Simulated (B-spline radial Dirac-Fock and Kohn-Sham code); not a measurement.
**What relativity does to the binding energies of Bh⁶⁹⁺**

System: bohrium as Bh⁶⁹⁺, configuration [Kr] 4d2 (predicted ground configuration).

Both columns are ΔSCF binding energies of the configuration average from an atomic code on a B-spline grid: non-relativistic Hartree-Fock with a point nucleus, and Dirac-Fock with a finite nucleus and the Coulomb interaction alone, averaged over the two j levels with weights 2j+1.

| shell | Hartree-Fock (eV) | Dirac-Fock (eV) | shift (eV) | shift (%) |
| --- | --- | --- | --- | --- |
| 1s | 142566.1 | 174597.6 | +32031.44 | +22.47 |
| 2s | 29226.6 | 38432.6 | +9205.99 | +31.50 |
| 2p | 28521.2 | 31801.9 | +3280.68 | +11.50 |
| 3s | 10775.8 | 13334.1 | +2558.36 | +23.74 |
| 3p | 10437.2 | 11477.5 | +1040.22 | +9.97 |
| 3d | 9822.7 | 9864.9 | +42.18 | +0.43 |
| 4s | 5384.7 | 6312.1 | +927.37 | +17.22 |
| 4p | 5213.5 | 5614.0 | +400.50 | +7.68 |
| 4d | 4946.6 | 5002.4 | +55.88 | +1.13 |

Relativity binds 1s, 2s, 2p, 3s, 3p, 3d, 4s, 4p, 4d more strongly, among those listed most of all 2s in relative terms.

Values without a named source are computed, but for edge energies of neutral atoms, which are taken from tables.
